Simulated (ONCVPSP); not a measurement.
**Cutoff test, Fr, ONCV**

francium, optimised norm-conserving Vanderbilt (ONCV), made with ONCVPSP 4.0.1 (LDA (Perdew-Wang 92), scalar-relativistic). Core [Xe] 4f14 5d10, reference 6s2 6p6 7s1. Waves: 6s+7s: rc 3.15 bohr, ncon 4, nbas 8, qcut 3.5 1/bohr, 3 projectors, debl 3.5 Ha; 6p: rc 3.15 bohr, ncon 3, nbas 7, qcut 4.4 1/bohr, 1 projector; d scattering state at 0.15 Ha: rc 3.20 bohr, ncon 5, nbas 10, qcut 2.7 1/bohr, 2 projectors, debl 2.6 Ha. Local part: polynomial inside 2.95 bohr (lpopt 5, dvloc0 0 Ha). Core correction: none.

In the d channel the program set the typed energies aside and used 0.050, 2.650 Ha.

Problem. For each optimised wave give the share of its norm inside rc, the residual kinetic energy above qcut (Ha) and the cutoffs (Ha) for errors of 10, 1, 0.1 and 0.01 mHa per electron.

Solution.

```json
{"wave": "6s", "norm inside rc": "0.978", "residual KE": "7.5e-06", "10 mHa": "1.5", "1 mHa": "3.2", "0.1 mHa": "4.8", "0.01 mHa": "6.0"}
{"wave": "7s", "norm inside rc": "0.087", "residual KE": "1.6e-05", "10 mHa": "1.2", "1 mHa": "3.2", "0.1 mHa": "5.0", "0.01 mHa": "7.5"}
{"wave": "s projector 3", "norm inside rc": "0.168", "residual KE": "3.6e-02", "10 mHa": "7.7", "1 mHa": "25.1", "0.1 mHa": "30.8", "0.01 mHa": "35.4"}
{"wave": "6p", "norm inside rc": "0.869", "residual KE": "1.4e-07", "10 mHa": "2.3", "1 mHa": "3.1", "0.1 mHa": "6.2", "0.01 mHa": "7.6"}
{"wave": "d projector 1", "norm inside rc": "0.411", "residual KE": "6.5e-05", "10 mHa": "1.9", "1 mHa": "2.8", "0.1 mHa": "3.7", "0.01 mHa": "5.7"}
{"wave": "d projector 2", "norm inside rc": "0.217", "residual KE": "1.4e-01", "10 mHa": "4.5", "1 mHa": "6.7", "0.1 mHa": "14.2", "0.01 mHa": "38.4"}
```

The occupied waves need 3.2 Ha and 6.2 Ha for 1 and 0.1 mHa. The cutoffs count occupied waves only; projector 3 of the s channel, the hardest unoccupied one, needs 25 Ha at the loose tolerance.

The ONCVPSP run behind this needed 4.2 s on one thread (processor not recorded).
